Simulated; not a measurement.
Neutral hassium, 108 electrons, occupied as [Rn] 5f14 6d6 7s2 (the NIST ground configuration). Calculated with a radial shooting solver on a logarithmic mesh with Libxc functionals: scalar-relativistic Kohn-Sham, PBE, spin-polarised, spherical densities, point nucleus; open shells are filled with parallel spins first (spin-orbit coupling, left out, can overturn this in heavy ions); hard spherical wall at 7 bohr. Some entries of the table are withheld. Estimate them.

orbital,occ.,eigenvalue (eV),r(max) (bohr),<1/r> (bohr^-1)
1s down,1,-175161.1,0.005744,173.9
1s up,1,-175161.1,0.005744,173.9
2s up,1,-35029.36,0.03662,40.92
2s down,1,-35029.27,0.03662,40.92
2p up,3,-26821.88,0.03347,29.84
2p down,3,-26821.79,0.03347,29.84
3s up,1,-9281.245,0.1055,14.66
3s down,1,-9281.212,0.1055,14.66
3p up,3,-7083.301,0.1133,11.65
3p down,3,-7083.268,0.1133,11.65
3d up,5,-5677.094,0.09361,10.55
3d down,5,-5677.028,0.09361,10.55
4s up,1,-2589.749,0.2340,6.402
4s down,1,-2589.670,0.2340,6.402
4p up,3,-1879.192,0.2598,5.268
4p down,3,-1879.122,0.2598,5.268
4d up,5,-1343.501,0.2624,4.726
4d down,5,-1343.417,0.2624,4.726
4f up,7,-830.8724,0.2220,4.376
4f down,7,-830.7924,0.2220,4.376
5s up,1,-641.7195,0.4693,3.007
5s down,1,-641.5251,0.4692,3.007
5p up,3,-408.7544,0.5347,2.477
5p down,3,-408.5889,0.5348,2.477
5d up,5,-217.6062,0.5904,2.103
5d down,5,-217.4475,0.5904,2.104
6s up,1,-105.3921,0.9505,1.323
6s down,1,-104.5566,0.9484,1.330
6p up,3,-47.3201,1.164,1.004
6p down,3,-45.6548,1.157,1.014
5f up,7,-42.4789,0.6698,1.624
5f down,7,-42.0798,0.6695,1.631
7s up,1,-8.1541,2.324,0.4679
7s down,1,-6.4435,2.374,0.4498
6d up,5,-5.6327,1.601,0.6287
6d down,1,-3.5116,1.593,0.6165
7p up,0,-0.2570,3.385,0.3288
7p down,0,0.6440,3.534,0.3157
7d up,0,6.8290,4.714,(1)
7d down,0,7.4532,4.783,(2)
6f up,0,8.9742,4.543,0.2523
6f down,0,9.5739,4.637,0.2447

Answer. 
(1) 7d up <1/r> (bohr^-1): 0.2989
(2) 7d down <1/r> (bohr^-1): 0.3063

The calculation behind this needed 0.33 s on one thread (processor not recorded).
